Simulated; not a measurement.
Fr57+, 30 electrons, occupied as [Ne] 3s2 3p5 3d10 4s2 4d1 (not the ground configuration). All-electron calculation, Dirac Kohn-Sham, BLYP, spin-unpolarised, spherical densities, point nucleus; open shells are shared between the two j in proportion to 2j + 1. Program: a radial shooting solver on a logarithmic mesh with Libxc functionals.

Radial electron density D(r) = 4 pi r^2 rho(r):

r (bohr),D(r) (e/bohr)
0.0008225,13.23
0.001046,18.43
0.001329,25.40
0.001676,34.19
0.002131,45.72
0.002709,59.83
0.003417,75.62
0.004343,93.17
0.005477,109.5
0.006963,122.9
0.008852,129.8
0.01116,128.6
0.01419,120.7
0.0179,112.6
0.02275,113.1
0.02892,128.1
0.03648,149.7
0.04637,160.7
0.05895,147.8
0.07434,126.4
0.0945,123.2
0.1192,134.7
0.1515,121.9
0.1926,75.45
0.2429,36.73
0.3088,19.42
0.3925,8.975
0.495,2.203
0.6293,0.1992
0.7936,0.006634

D(r) has 3 maxima, at r = 0.00959, 0.0460, 0.125 bohr, and minima at 0.0200, 0.0859 bohr, inside which lie 2.07, 11.20 electrons.

Cost: the run behind this took 0.08 s on one thread (processor not recorded).
